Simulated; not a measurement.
Species: Bh2+. Configuration: [Rn] 5f14 6d5 (not the ground configuration).

All-electron calculation, scalar-relativistic Kohn-Sham, PBE, spin-polarised, spherical densities, finite nucleus; open shells are filled with parallel spins first (spin-orbit coupling, left out, can overturn this in heavy ions); Fermi nuclear charge, rms radius 5.97 fm (estimated from 0.836 A^(1/3) + 0.57 fm). Program: a radial shooting solver on a logarithmic mesh with Libxc functionals.

Energy parts (hartree):
total: -41478.8968
kinetic: 52901.2813
electron-nucleus: -108694.0684
Hartree: 14938.7810
exchange-correlation: -624.8907

Orbitals (lengths in bohr, moments of r in powers of bohr):
orbital	occ.	eigenvalue (hartree)	<r>	<r^2>	<1/r>
1s down	1	-6243.000	0.01069	0.0001649	166.8
1s up	1	-6243.000	0.01069	0.0001649	166.8
2s up	1	-1243.352	0.04483	0.002412	39.42
2s down	1	-1243.348	0.04483	0.002412	39.42
2p up	3	-963.8362	0.04412	0.002397	29.47
2p down	3	-963.8322	0.04412	0.002397	29.47
3s up	1	-329.1427	0.1165	0.01559	14.21
3s down	1	-329.1414	0.1165	0.01559	14.21
3p up	3	-254.0011	0.1247	0.01808	11.50
3p down	3	-253.9998	0.1247	0.01808	11.50
3d up	5	-203.7713	0.1146	0.01533	10.43
3d down	5	-203.7684	0.1146	0.01533	10.43
4s up	1	-91.76274	0.2489	0.06995	6.228
4s down	1	-91.75927	0.2489	0.06995	6.228
4p up	3	-67.39271	0.2757	0.08629	5.191
4p down	3	-67.38963	0.2757	0.08629	5.191
4d up	5	-48.25323	0.2847	0.09306	4.662
4d down	5	-48.24950	0.2847	0.09306	4.662
4f up	7	-29.80399	0.2720	0.08546	4.313
4f down	7	-29.80048	0.2720	0.08546	4.313
5s up	1	-22.94918	0.4966	0.2757	2.926
5s down	1	-22.94052	0.4966	0.2757	2.926
5p up	3	-14.96309	0.5696	0.3640	2.433
5p down	3	-14.95586	0.5696	0.3641	2.433
5d up	5	-8.16742	0.6491	0.4777	2.063
5d down	5	-8.16058	0.6488	0.4770	2.064
6s up	1	-4.20925	1.056	1.244	1.276
6s down	1	-4.16643	1.048	1.225	1.287
6p up	3	-2.25479	1.335	2.001	0.9737
6p down	3	-2.16815	1.319	1.954	0.9887
5f up	7	-1.94780	0.8337	0.8220	1.570
5f down	7	-1.92735	0.8258	0.8035	1.581
6d up	5	-0.79206	1.990	4.546	0.6371
6d down	0	-0.66985	2.004	4.640	0.6377

The highest occupied level is 6d up at -21.553 eV. Summed over all electrons, <r^2> = 59.05 bohr^2, which gives a Langevin (diamagnetic) susceptibility term of -46.8 x 10^-6 cm^3/mol. The spin density at the nucleus is -156.1 e/bohr^3 (1s -0.5, 2s -8.4, 3s 3.1, 4s 5.0, 5s 1.5, 6s -156.7). The electron density at the nucleus is 2.567e+07 e/bohr^3 (large components only). The density falls to 0.001 e/bohr^3 at r = 3.89 bohr.

Timing: the calculation behind this needed 0.36 s of wall time on one thread (processor not recorded).
